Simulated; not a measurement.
Values are calculated unless marked as measured or tabulated.
Species: the dysprosium ion Dy53+. Configuration: [Ne] 3s2 3p1 (the NIST ground configuration). Code: a radial shooting solver on a logarithmic mesh with Libxc functionals. Model: Dirac Kohn-Sham, PBE, spin-unpolarised, spherical densities, point nucleus; open shells are shared between the two j in proportion to 2j + 1.

Normalised radial functions P(r) = r R(r) (large component), r in bohr:

```
   r/bohr * 1s1/2, o 3p3/2, + 3d5/2 (the largest magnitude, 5.93, reaches the edge; | marks zero, & curves that meet)
  0.00117                             &      *
 0.001308                             &       *
 0.001452                             &       *
 0.001624                             &        *
 0.001802                             &         *
 0.002015                             &          *
 0.002236                             &           *
 0.002501                             &            *
 0.002775                             &             *
 0.003104                             &              *
 0.003444                             &               *
 0.003852                             &                *
 0.004274                             &                 *
 0.004781                             &                  *
 0.005305                             &                   *
 0.005934                             +o                    *
 0.006584                             +o                     *
 0.007364                             +o                      *
 0.008171                             +o                       *
  0.00914                             +o                        *
  0.01014                             +o                        *
  0.01134                             + o                        *
  0.01259                             + o                        *
  0.01408                             + o                        *
  0.01562                             +  o                       *
  0.01747                             +  o                      *
  0.01939                             +  o                     *
  0.02169                             +   o                   *
  0.02406                             |+  o                 *
  0.02691                             |+   o               *
  0.02986                             |+   o             *
   0.0334                             |+    o         *
  0.03706                             | +   o       *
  0.04146                             | +    o    *
    0.046                             |  +   o  *
  0.05145                             |  +   &
  0.05709                             |   + &
  0.06386                             |   *+o
  0.07085                             |  * o+
  0.07925                             | *o   +
  0.08794                             |*o     +
  0.09836                             o*       +
   0.1091                          o  *        +
   0.1221                        o    *         +
   0.1355                      o      *          +
   0.1515                    o        *          +
   0.1681                   o         *          +
    0.188                  o          *          +
   0.2086                  o          *         +
   0.2334                   o         *        +
    0.259                    o        *      +
   0.2896                      o      *     +
   0.3214                       o     *   +
   0.3595                         o   *  +
   0.3989                          o  * +
   0.4461                           o *+
    0.495                            o*+
   0.5537                             &
   0.6144                             &
   0.6872                             &
```

1s1/2: eigenvalue -57610 eV, 0 radial nodes, <r> = 0.0211 bohr, 90 % of the charge inside 0.0382 bohr. 3p3/2: eigenvalue -4801.4 eV, 1 radial node at r = 0.0963 bohr, <r> = 0.210 bohr, 90 % of the charge inside 0.310 bohr. 3d5/2 (empty): eigenvalue -4566.5 eV, 0 radial nodes, <r> = 0.183 bohr, 90 % of the charge inside 0.278 bohr.

Timing: the calculation behind this needed 0.09 s of wall time on one thread of Intel Xeon Platinum 8488C. The host was shared with other jobs, which can slow a run.
